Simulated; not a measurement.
Fr, 87 electrons, occupied as [Rn] 7s1 (the NIST ground configuration).

All-electron calculation, scalar-relativistic Kohn-Sham, r2SCAN, spin-polarised, spherical densities, finite nucleus; open shells are filled with parallel spins first (spin-orbit coupling, left out, can overturn this in heavy ions); meta-GGA in the generalised Kohn-Sham scheme; Fermi nuclear charge, rms radius 5.6951 fm. Program: a radial shooting solver on a logarithmic mesh with Libxc functionals.

Energy parts (eV):
| part | energy |
|---|---|
| total | -659911.90 |
| kinetic | 759149.33 |
| electron-nucleus | -1657055.75 |
| Hartree | 249651.06 |
| exchange-correlation | -11656.54 |

Orbitals (lengths in bohr, moments of r in powers of bohr; r(max) is where P^2 peaks):
[
 {"orbital": "1s up", "occ.": "1", "eigenvalue (eV)": "-101428.2", "r(max)": "0.008953", "<r^2>": "0.0003057", "<r^4>": "2.627e-07", "<r>": "0.01480"},
 {"orbital": "1s down", "occ.": "1", "eigenvalue (eV)": "-101428.2", "r(max)": "0.008953", "<r^2>": "0.0003057", "<r^4>": "2.627e-07", "<r>": "0.01480"},
 {"orbital": "2s up", "occ.": "1", "eigenvalue (eV)": "-18589.36", "r(max)": "0.05251", "<r^2>": "0.004599", "<r^4>": "0.00003692", "<r>": "0.06221"},
 {"orbital": "2s down", "occ.": "1", "eigenvalue (eV)": "-18589.36", "r(max)": "0.05251", "<r^2>": "0.004599", "<r^4>": "0.00003692", "<r>": "0.06221"},
 {"orbital": "2p up", "occ.": "3", "eigenvalue (eV)": "-15716.87", "r(max)": "0.04426", "<r^2>": "0.004006", "<r^4>": "0.00003198", "<r>": "0.05719"},
 {"orbital": "2p down", "occ.": "3", "eigenvalue (eV)": "-15716.87", "r(max)": "0.04426", "<r^2>": "0.004006", "<r^4>": "0.00003198", "<r>": "0.05719"},
 {"orbital": "3s up", "occ.": "1", "eigenvalue (eV)": "-4598.992", "r(max)": "0.1482", "<r^2>": "0.02944", "<r^4>": "0.001308", "<r>": "0.1604"},
 {"orbital": "3s down", "occ.": "1", "eigenvalue (eV)": "-4598.990", "r(max)": "0.1482", "<r^2>": "0.02944", "<r^4>": "0.001308", "<r>": "0.1604"},
 {"orbital": "3p up", "occ.": "3", "eigenvalue (eV)": "-3786.215", "r(max)": "0.1496", "<r^2>": "0.03100", "<r^4>": "0.001506", "<r>": "0.1634"},
 {"orbital": "3p down", "occ.": "3", "eigenvalue (eV)": "-3786.213", "r(max)": "0.1496", "<r^2>": "0.03100", "<r^4>": "0.001506", "<r>": "0.1634"},
 {"orbital": "3d up", "occ.": "5", "eigenvalue (eV)": "-3016.913", "r(max)": "0.1222", "<r^2>": "0.02577", "<r^4>": "0.001161", "<r>": "0.1484"},
 {"orbital": "3d down", "occ.": "5", "eigenvalue (eV)": "-3016.912", "r(max)": "0.1222", "<r^2>": "0.02577", "<r^4>": "0.001161", "<r>": "0.1484"},
 {"orbital": "4s up", "occ.": "1", "eigenvalue (eV)": "-1120.694", "r(max)": "0.3316", "<r^2>": "0.1382", "<r^4>": "0.02739", "<r>": "0.3501"},
 {"orbital": "4s down", "occ.": "1", "eigenvalue (eV)": "-1120.689", "r(max)": "0.3316", "<r^2>": "0.1382", "<r^4>": "0.02738", "<r>": "0.3501"},
 {"orbital": "4p up", "occ.": "3", "eigenvalue (eV)": "-853.6134", "r(max)": "0.3516", "<r^2>": "0.1594", "<r^4>": "0.03722", "<r>": "0.3747"},
 {"orbital": "4p down", "occ.": "3", "eigenvalue (eV)": "-853.6081", "r(max)": "0.3516", "<r^2>": "0.1594", "<r^4>": "0.03722", "<r>": "0.3747"},
 {"orbital": "4d up", "occ.": "5", "eigenvalue (eV)": "-562.3445", "r(max)": "0.3560", "<r^2>": "0.1763", "<r^4>": "0.04831", "<r>": "0.3912"},
 {"orbital": "4d down", "occ.": "5", "eigenvalue (eV)": "-562.3385", "r(max)": "0.3560", "<r^2>": "0.1763", "<r^4>": "0.04831", "<r>": "0.3912"},
 {"orbital": "4f up", "occ.": "7", "eigenvalue (eV)": "-246.7375", "r(max)": "0.3150", "<r^2>": "0.1865", "<r^4>": "0.06441", "<r>": "0.3973"},
 {"orbital": "4f down", "occ.": "7", "eigenvalue (eV)": "-246.7318", "r(max)": "0.3150", "<r^2>": "0.1865", "<r^4>": "0.06441", "<r>": "0.3973"},
 {"orbital": "5s up", "occ.": "1", "eigenvalue (eV)": "-225.4612", "r(max)": "0.7051", "<r^2>": "0.6323", "<r^4>": "0.5659", "<r>": "0.7520"},
 {"orbital": "5s down", "occ.": "1", "eigenvalue (eV)": "-225.4537", "r(max)": "0.7051", "<r^2>": "0.6322", "<r^4>": "0.5658", "<r>": "0.7520"},
 {"orbital": "5p up", "occ.": "3", "eigenvalue (eV)": "-146.7174", "r(max)": "0.7826", "<r^2>": "0.8087", "<r^4>": "0.9487", "<r>": "0.8485"},
 {"orbital": "5p down", "occ.": "3", "eigenvalue (eV)": "-146.7070", "r(max)": "0.7826", "<r^2>": "0.8086", "<r^4>": "0.9482", "<r>": "0.8484"},
 {"orbital": "5d up", "occ.": "5", "eigenvalue (eV)": "-58.9322", "r(max)": "0.9060", "<r^2>": "1.223", "<r^4>": "2.361", "<r>": "1.034"},
 {"orbital": "5d down", "occ.": "5", "eigenvalue (eV)": "-58.9072", "r(max)": "0.9059", "<r^2>": "1.223", "<r^4>": "2.360", "<r>": "1.034"},
 {"orbital": "6s up", "occ.": "1", "eigenvalue (eV)": "-29.2560", "r(max)": "1.587", "<r^2>": "3.535", "<r^4>": "18.54", "<r>": "1.774"},
 {"orbital": "6s down", "occ.": "1", "eigenvalue (eV)": "-29.2317", "r(max)": "1.588", "<r^2>": "3.543", "<r^4>": "18.61", "<r>": "1.776"},
 {"orbital": "6p up", "occ.": "3", "eigenvalue (eV)": "-12.6791", "r(max)": "1.937", "<r^2>": "5.850", "<r^4>": "55.05", "<r>": "2.266"},
 {"orbital": "6p down", "occ.": "3", "eigenvalue (eV)": "-12.6333", "r(max)": "1.936", "<r^2>": "5.712", "<r^4>": "50.76", "<r>": "2.245"},
 {"orbital": "7s up", "occ.": "1", "eigenvalue (eV)": "-2.4343", "r(max)": "4.695", "<r^2>": "34.11", "<r^4>": "1798", "<r>": "5.494"},
 {"orbital": "7p up", "occ.": "0", "eigenvalue (eV)": "-0.6479", "r(max)": "6.900", "<r^2>": "70.14", "<r^4>": "7960", "<r>": "7.851"}
]

The highest occupied level is 7s up at -2.434 eV. Summed over all electrons, <r^2> = 100.4 bohr^2, which gives a Langevin (diamagnetic) susceptibility term of -79.5 x 10^-6 cm^3/mol. The density falls to 0.001 e/bohr^3 at r = 4.92 bohr.

Timing: the calculation behind this took 0.33 s on one thread (processor not recorded).
